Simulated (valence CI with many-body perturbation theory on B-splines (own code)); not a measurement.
## Lv⁸³⁺: electric-dipole lines

Method: configuration interaction combined with many-body perturbation theory (CI+MBPT): five valence electrons over a frozen Dirac-Fock core [Ar] 3d10, radial functions for each j: 11 s, 11 p, 10 d, 8 f, 5 g, 2 h, with the one-electron correlation potential Σ1 (screened to all orders), the two-electron term Σ2, the three-electron term Σ3, Breit, model QED; selected single and double excitations, second order for the rest, scaled by the run's own slope (own B-spline code, finite nucleus).

No measured spectrum was set against this ion. As an estimate, large intervals hold to a few tenths of a per cent, small ones and those within an open d or f shell to about a per cent. Among the levels kept, up to 2300 cm⁻¹ of a level comes from second order outside the variational space, and about a tenth of that is noise between levels of different J, which matters for small intervals. The start configuration was taken from a lighter ion of the sequence.

Lines 1 to 50 of 600 in falling wavelength, among levels below 2674.7 eV, chosen from the strongest by gf and those to the six lowest levels. Wavelengths and rates use the calculated energies. Electric multipoles are in the length gauge, E1 and E2 with the static RPA response of the core. Weak lines are less certain than strong ones. Lines between different terms over intervals too small for the method are left out, as are lines whose strength nearly cancels. Where a level lies close to another of its J and parity, the split of strength between their lines is uncertain. The highest levels of a list are the least certain.

Levels are named by their leading jj configuration (3d3/2^4 stands for four electrons in 3d with j = 3/2), which in mixed levels can hold well under half, so a name can repeat and another be missing. Letters in brackets count levels of one name in rising energy.

```
λ vac (Å)                               Upper                               Lower   A (s⁻¹)  S (a.u.)
    113.3          (4s^2 4p1/2^2 5p1/2) J=1/2             (4s^2 4p1/2^2 5s) J=1/2  4.75e+10  6.83e-02
    67.13          (4s 4p1/2^2 4d3/2^2) J=5/2          (4s^2 4p1/2 4d3/2^2) J=3/2  2.82e+10  2.52e-02
    66.35  (4s 4p1/2^2 4d3/2 4f7/2) J=9/2 [a]  (4s^2 4p1/2 4d3/2 4f7/2) J=7/2 [b]  1.74e+10  2.51e-02
    65.68      (4s 4p1/2^2 4d3/2 4f5/2) J=9/2  (4s^2 4p1/2 4d3/2 4f5/2) J=7/2 [b]  3.21e+10  4.49e-02
    63.79      (4s 4p1/2^2 4p3/2 4d3/2) J=7/2  (4s^2 4p1/2 4p3/2 4d3/2) J=5/2 [b]  2.98e+10  3.06e-02
    63.49  (4s 4p1/2^2 4d3/2 4f5/2) J=7/2 [b]  (4s^2 4p1/2 4d3/2 4f5/2) J=5/2 [b]  3.78e+10  3.82e-02
    63.44     (4s 4p1/2^2 4d3/2 4f7/2) J=11/2  (4s^2 4p1/2 4d3/2 4f7/2) J=9/2 [b]  4.50e+10  6.81e-02
    62.66      (4s 4p1/2^2 4d3/2 4d5/2) J=9/2  (4s^2 4p1/2 4p3/2 4f5/2) J=7/2 [b]  3.24e+10  3.93e-02
    62.62  (4s 4p1/2^2 4d3/2 4f7/2) J=7/2 [b]  (4s^2 4p1/2 4d3/2 4f7/2) J=7/2 [b]  2.41e+10  2.34e-02
    62.58  (4s 4p1/2^2 4p3/2 4f5/2) J=7/2 [a]  (4s^2 4p1/2 4d3/2 4d5/2) J=5/2 [b]  1.50e+10  1.46e-02
    62.37  (4s 4p1/2^2 4d3/2 4f7/2) J=9/2 [b]  (4s^2 4p1/2 4d3/2 4f7/2) J=9/2 [b]  1.71e+10  2.05e-02
    61.20      (4s 4p1/2^2 4d3/2 4f7/2) J=3/2  (4s^2 4p1/2 4d3/2 4f7/2) J=5/2 [b]  3.86e+10  1.75e-02
    61.12  (4s 4p1/2^2 4d3/2 4f5/2) J=3/2 [b]  (4s^2 4p1/2 4d3/2 4f5/2) J=3/2 [b]  3.54e+10  1.60e-02
    60.87      (4s 4p1/2^2 4p3/2 4f5/2) J=9/2  (4s^2 4p1/2 4d3/2 4d5/2) J=7/2 [b]  4.27e+10  4.75e-02
    59.91          (4s 4p1/2^2 4d3/2^2) J=1/2          (4s^2 4p1/2 4d3/2^2) J=1/2  8.30e+10  1.76e-02
    59.49      (4s 4p1/2^2 4p3/2 4d5/2) J=9/2      (4s^2 4p1/2 4p3/2 4d5/2) J=9/2  3.19e+10  3.31e-02
    59.45  (4s 4p1/2^2 4p3/2 4d5/2) J=7/2 [a]  (4s^2 4p1/2 4p3/2 4d5/2) J=7/2 [b]  1.87e+10  1.55e-02
    59.38  (4s 4p1/2^2 4d3/2 4d5/2) J=7/2 [b]  (4s^2 4p1/2 4p3/2 4f5/2) J=7/2 [b]  2.00e+10  1.65e-02
    58.86     (4s 4p1/2^2 4p3/2 4f7/2) J=11/2     (4s^2 4p1/2 4p3/2 4f7/2) J=11/2  3.56e+10  4.30e-02
    58.50  (4s 4p1/2^2 4d3/2 4f5/2) J=5/2 [a]  (4s^2 4p1/2 4d3/2 4f5/2) J=3/2 [a]  3.89e+10  2.31e-02
    58.37          (4s 4p1/2^2 4d5/2^2) J=9/2          (4s^2 4p1/2 4d5/2^2) J=9/2  3.65e+10  3.58e-02
    58.32  (4s 4p1/2^2 4p3/2 4d5/2) J=7/2 [a]  (4s^2 4p1/2 4p3/2 4d5/2) J=5/2 [b]  2.59e+10  2.03e-02
    58.01          (4s 4p1/2^2 4p3/2^2) J=5/2          (4s^2 4p1/2 4p3/2^2) J=5/2  3.64e+10  2.11e-02
    57.86  (4s 4p1/2^2 4p3/2 4f7/2) J=9/2 [a]  (4s^2 4p1/2 4p3/2 4f7/2) J=9/2 [b]  2.94e+10  2.81e-02
    57.44  (4s 4p1/2^2 4p3/2 4f7/2) J=9/2 [a]  (4s^2 4p1/2 4p3/2 4f7/2) J=7/2 [b]  2.75e+10  2.58e-02
    57.39          (4s 4p1/2^2 4d5/2^2) J=9/2          (4s^2 4p1/2 4d5/2^2) J=7/2  5.86e+10  5.46e-02
    56.94          (4s 4p1/2^2 4d3/2^2) J=3/2          (4s^2 4p1/2 4d3/2^2) J=5/2  7.41e+10  2.70e-02
    56.90  (4s 4p1/2^2 4d3/2 4f7/2) J=7/2 [a]  (4s^2 4p1/2 4d3/2 4f7/2) J=5/2 [a]  2.69e+10  1.96e-02
    56.84     (4s 4p1/2^2 4p3/2 4f7/2) J=11/2  (4s^2 4p1/2 4p3/2 4f7/2) J=9/2 [a]  6.84e+10  7.44e-02
    56.81  (4s 4p1/2^2 4p3/2 4d3/2) J=5/2 [b]  (4s^2 4p1/2 4p3/2 4d3/2) J=5/2 [b]  2.69e+10  1.46e-02
    56.80  (4s 4p1/2^2 4d3/2 4f5/2) J=3/2 [b]      (4s^2 4p1/2 4d3/2 4f5/2) J=1/2  5.33e+10  1.93e-02
    56.78  (4s 4p1/2^2 4d3/2 4d5/2) J=7/2 [a]  (4s^2 4p1/2 4d3/2 4d5/2) J=5/2 [a]  2.36e+10  1.70e-02
    56.72  (4s 4p1/2^2 4d3/2 4f5/2) J=3/2 [a]  (4s^2 4p1/2 4d3/2 4f5/2) J=5/2 [a]  7.89e+10  2.84e-02
    56.68      (4s 4p1/2^2 4p3/2 4d5/2) J=9/2  (4s^2 4p1/2 4p3/2 4d5/2) J=7/2 [a]  5.61e+10  5.04e-02
    56.64          (4s 4p1/2^2 4d5/2^2) J=5/2          (4s^2 4p1/2 4d5/2^2) J=5/2  3.93e+10  2.12e-02
    56.44  (4s 4p1/2^2 4d3/2 4f7/2) J=5/2 [a]      (4s^2 4p1/2 4d3/2 4f7/2) J=3/2  4.37e+10  2.33e-02
    56.42      (4s 4p1/2^2 4p3/2 4f5/2) J=9/2      (4s^2 4p1/2 4p3/2 4f5/2) J=9/2  4.32e+10  3.83e-02
    56.42  (4s 4p1/2^2 4p3/2 4f7/2) J=7/2 [a]  (4s^2 4p1/2 4p3/2 4f7/2) J=5/2 [a]  5.28e+10  3.74e-02
    56.41  (4s 4p1/2^2 4p3/2 4d5/2) J=5/2 [a]  (4s^2 4p1/2 4p3/2 4d5/2) J=5/2 [a]  4.45e+10  2.37e-02
    56.09  (4s 4p1/2^2 4p3/2 4f7/2) J=7/2 [a]  (4s^2 4p1/2 4p3/2 4f7/2) J=7/2 [a]  3.03e+10  2.11e-02
    56.09          (4s 4p1/2^2 4d5/2^2) J=5/2          (4s^2 4p1/2 4d5/2^2) J=3/2  4.65e+10  2.43e-02
    56.03  (4s 4p1/2^2 4p3/2 4f7/2) J=9/2 [a]  (4s^2 4p1/2 4p3/2 4f7/2) J=7/2 [a]  3.69e+10  3.20e-02
    55.97  (4s 4p1/2^2 4d3/2 4d5/2) J=5/2 [a]  (4s^2 4p1/2 4d3/2 4d5/2) J=5/2 [a]  3.73e+10  1.94e-02
    55.96            (4s 4p1/2 4p3/2^3) J=5/2                (4s^2 4p3/2^3) J=3/2  4.68e+10  2.43e-02
    55.91  (4s 4p1/2^2 4p3/2 4f5/2) J=5/2 [a]  (4s^2 4p1/2 4p3/2 4f5/2) J=5/2 [a]  2.95e+10  1.53e-02
    55.90  (4s 4p1/2^2 4p3/2 4f5/2) J=7/2 [a]  (4s^2 4p1/2 4p3/2 4f5/2) J=5/2 [a]  2.46e+10  1.69e-02
    55.90  (4s 4p1/2^2 4d3/2 4d5/2) J=7/2 [a]  (4s^2 4p1/2 4d3/2 4d5/2) J=7/2 [a]  4.33e+10  2.99e-02
    55.86  (4s 4p1/2^2 4p3/2 4f5/2) J=5/2 [a]  (4s^2 4p1/2 4p3/2 4f5/2) J=7/2 [a]  3.92e+10  2.02e-02
    55.85  (4s 4p1/2^2 4p3/2 4f5/2) J=7/2 [a]  (4s^2 4p1/2 4p3/2 4f5/2) J=7/2 [a]  4.32e+10  2.97e-02
    55.84  (4s 4p1/2^2 4p3/2 4d3/2) J=5/2 [a]  (4s^2 4p1/2 4p3/2 4d3/2) J=5/2 [a]  4.53e+10  2.34e-02
```

Timing: a run of the calculation behind this needed 4 min of wall time on one thread of Arm Neoverse V2. The host was shared with other jobs, which can slow a run.
